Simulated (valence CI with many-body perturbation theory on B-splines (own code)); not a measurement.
**Mt69+ in three bases**

Calculated by valence CI with perturbative core correlation (CI+MBPT): four valence electrons over a frozen Dirac-Fock core [Kr], radial functions for each j: 7 s, 7 p, 8 d, 6 f, 4 g, 1 h, with the one-electron correlation potential Σ1 (screened to all orders), the two-electron term Σ2, the three-electron term Σ3, Breit, model QED; selected single and double excitations, second order for the rest, scaled by the run's own slope (own B-spline code, finite nucleus).

No measured spectrum was set against this ion. As an estimate, large intervals hold to a few tenths of a per cent, small ones and those within an open d or f shell to about a per cent. The list stops below the first excitations out of the core. Only levels of the ground parity were solved; by the run's estimate the other parity begins above the list, which can be wrong where configurations are misplaced.

The reference run has the lowest level (4d3/2^4) J=0 and an ionisation energy of 5162.85 eV. Its largest variational space holds 13912 state functions.

Levels are named by their leading jj configuration (3d3/2^4 stands for four electrons in 3d with j = 3/2), which in mixed levels can hold well under half, so a name can repeat and another be missing.

Changed runs:
A. basis 6 s, 6 p, 5 d, 5 f, 1 g
B. basis 5 s, 5 p, 4 d, 4 f

Excitation energies of the reference run in cm⁻¹, and shifts in cm⁻¹:

```json
{"Level": "(4d3/2^3 4d5/2) J=1", "Reference": "1065260", "A": "-269", "B": "-565"}
{"Level": "(4d3/2^3 4d5/2) J=4", "Reference": "1133170", "A": "-24", "B": "+242"}
{"Level": "(4d3/2^3 4d5/2) J=2", "Reference": "1155540", "A": "-74", "B": "+500"}
{"Level": "(4d3/2^3 4d5/2) J=3", "Reference": "1170420", "A": "-55", "B": "+547"}
{"Level": "Ionisation energy (eV)", "Reference": "5162.85", "A": "-0.07", "B": "-0.16"}
```

Cost: 3 timed runs behind this took 30 to 42 s of wall time each, on one thread of Arm Neoverse V1. The hosts were shared with other jobs, which can slow a run.
